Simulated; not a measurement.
Species: Cu III. Configuration: [Ne] 3p6 3d9 4s2 (not the ground configuration). All-electron calculation, Dirac Kohn-Sham, OLYP, spin-unpolarised, spherical densities, finite nucleus; open shells fill j = l - 1/2 first; Fermi nuclear charge, rms radius 3.8823 fm. Program: a radial shooting solver on a logarithmic mesh with Libxc functionals.

Normalised radial functions P(r) = r R(r) (large component), r in bohr:

r	3s1/2	3d3/2	3d5/2
0.003891	0.1361	0.0000	0.0000
0.005067	0.1700	0.0000	0.0000
0.006651	0.2112	0.0001	0.0001
0.00873	0.2581	0.0002	0.0002
0.01137	0.3071	0.0004	0.0004
0.01492	0.3564	0.0009	0.0008
0.01958	0.3961	0.0019	0.0018
0.0255	0.4125	0.0040	0.0038
0.03347	0.3888	0.0083	0.0079
0.04359	0.3061	0.0165	0.0160
0.05721	0.1422	0.0329	0.0320
0.07509	-0.1021	0.0635	0.0621
0.09778	-0.3832	0.1156	0.1135
0.1283	-0.6341	0.2041	0.2011
0.1685	-0.7157	0.3391	0.3351
0.2194	-0.5150	0.5173	0.5124
0.2879	0.0032	0.7337	0.7283
0.3749	0.6599	0.9362	0.9311
0.4921	1.1970	1.0753	1.0717
0.646	1.3307	1.0852	1.0838
0.8411	1.0638	0.9577	0.9585
1.104	0.6138	0.7253	0.7279
1.438	0.2575	0.4720	0.4752
1.887	0.0705	0.2509	0.2537
2.477	0.0116	0.1038	0.1055
3.225	0.0011	0.0322	0.0329
4.233	0.0000	0.0065	0.0067
5.557	0.0000	0.0007	0.0008
7.235	0.0000	0.0000	0.0000

3s1/2 (empty): eigenvalue -159.34 eV, 2 radial nodes at r = 0.0676, 0.288 bohr, <r> = 0.698 bohr, 90 % of the charge inside 1.04 bohr. 3d3/2: eigenvalue -46.602 eV, 0 radial nodes, <r> = 0.808 bohr, 90 % of the charge inside 1.35 bohr. 3d5/2: eigenvalue -46.242 eV, 0 radial nodes, <r> = 0.812 bohr, 90 % of the charge inside 1.36 bohr.

Timing: the calculation behind this needed 0.12 s of wall time on one thread (processor not recorded).
